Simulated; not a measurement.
A set of 12 reactions (group exchange), with CCSD(T)/CBS values in kJ/mol:

```
                                                                                         reaction      ΔE
                             `O[SiH2]C[TeH]` + `[CH3][AlH2]` → `[CH3][AlH][CH2][TeH]` + `O[SiH3]`   -17.0
                                               `CO[Si](O)(Cl)Br` + CH₄ → `C[Si](O)(Cl)Br` + CH₃OH   104.6
                                                `NB[SiH2]O` + `CC1C=C1` → `NBC1C=C1` + `C[SiH2]O`   -71.4
                                        `C[SiH]1CO[SiH2]1` + SiH₄ → `[SiH3][SiH]1CO[SiH2]1` + CH₄   -15.0
                       `C[O][Ge]([CH3])([OH])[OH]` + SiH₄ → `[CH3][Ge]([OH])([OH])[SiH3]` + CH₃OH    43.9
                                `FC[SiH]1[AlH][SiH2]1` + SiH₄ → `[SiH3]C[SiH]1[AlH][SiH2]1` + H–F  -125.2
                                                          `FCC=C(F)F` + CH₄ → `C/C(F)=C/CF` + H–F   -45.2
                                  `CC[TeH]` + `[NH2][AlH][SiH3]` → `[NH2][AlH][SiH2][TeH]` + `CC`  -104.5
                                   `F[CH](F)[AlH2]` + `C[SiH2]BN` → `C[SiH2][B](N)[AlH2]` + `FCF`    -2.1
                            `F[Si](Cl)(O[SiH3])O[SiH3]` + BH₃ → `B[Si](F)(Cl)O[SiH3]` + `O[SiH3]`   152.6
`[SiH3][SiH2][SiH2][SiH2][GeH3]` + `[SiH3][GeH3]` → `[SiH3][SiH2][SiH2][SiH2][GeH2][SiH3]` + GeH₄    -8.6
               `[CH3][Ga]([F])[F]` + `[CH3][Al]([OH])[F]` → `C[CH2][Al]([OH])[F]` + `[F][GaH][F]`    67.7
```

Program: an electronic-structure code. Geometries: PBE0-D4/def2-TZVP. ΔE: electronic, gas phase. CBS: MP2 limit from def2 TZ/QZ plus the TZ coupled-cluster correction, frozen cores. This one scheme is used for every species. Functionals use def2-TZVPP. B3LYP here is the variant with VWN-RPA as its local correlation; programs differ in this. Elements past krypton have def2 core potentials. For Br, Ga, Ge, Te outer-core shells are correlated without core-valence functions, which leaves a few kJ/mol of doubt a bond. Scalar relativity is left out up to krypton. Each species was taken in one conformer, which may not be the lowest. Close contacts that the SMILES don't draw, and that count in the energies: Te···Al 2.86 Å in `[CH3][AlH][CH2][TeH]`; Al···F 1.96 Å in `F[CH](F)[AlH2]`.

**Question.** Give the mean, mean absolute and largest difference (level minus CCSD(T)/CBS, kJ/mol) for: PBE-D4, r2SCAN-D4, B2PLYP, PBE, r2SCAN, B3LYP, HF/def2-TZVPP, MP2/def2-TZVPP, SCS-MP2/def2-TZVPP, CCSD/def2-TZVPP, CCSD(T)/def2-TZVPP, SCS-MP2/def2-QZVPP, MP2/CBS(def2), CCSD/CBS(def2). (An estimate is asked.)

**Answer.** The calculation gave: 
```tsv
level	mean	mean absolute	largest
PBE-D4	-3.2	10.4	-27.8
r2SCAN-D4	1.9	5.8	22.0
B2PLYP	4.2	4.8	18.4
PBE	-1.8	12.2	-32.7
r2SCAN	2.3	6.4	23.1
B3LYP	5.3	7.9	32.8
HF/def2-TZVPP	10.2	13.8	36.1
MP2/def2-TZVPP	0.1	3.6	-10.2
SCS-MP2/def2-TZVPP	3.4	4.6	12.1
CCSD/def2-TZVPP	2.7	4.5	8.9
CCSD(T)/def2-TZVPP	1.7	3.0	6.9
SCS-MP2/def2-QZVPP	2.6	3.6	9.2
MP2/CBS(def2)	-1.6	4.7	-15.7
CCSD/CBS(def2)	1.0	1.5	3.4
```

The largest T1 diagnostic in the set is 0.015, for `[F][GaH][F]` (customary mark 0.02).

CCSD(T)/CBS is a level of theory with its own doubt, and the functionals carry their triple-zeta basis error, so these figures describe this set and don't rank the functionals.

Wall times of runs on species here (2 to 20 atoms): PBE-D4/def2-TZVPP single point (41 runs), 0.2 to 12 s each on 2 to 4 threads, plus one NVIDIA H100 GPU for 6 of the runs; PBE0-D4/def2-TZVPP single point (41 runs), 0.15 to 11 s each on 2 to 4 threads, plus one NVIDIA H100 GPU for 6 of the runs; CCSD(T)/def2-QZVPP single point (11 runs), 0.75 s to 6.2 min each on 2 to 4 threads, plus one NVIDIA H100 GPU for one of the runs; MP2/def2-QZVPP single point (30 runs), 4.3 to 43 s each on 2 to 4 threads, plus one NVIDIA H100 GPU for 6 of the runs; CCSD(T)/def2-TZVPP single point (41 runs), 0.25 s to 10 min each on 2 to 4 threads, plus one NVIDIA H100 GPU for 6 of the runs; PBE0-D4/def2-TZVP vibrational analysis (27 runs), 1.2 s to 7.6 min each on 2 to 4 threads. They ran on various AMD EPYC, Arm Neoverse and Intel Xeon processors (where recorded). Some hosts and some GPUs were shared, so the times are rough. The program was a development build.
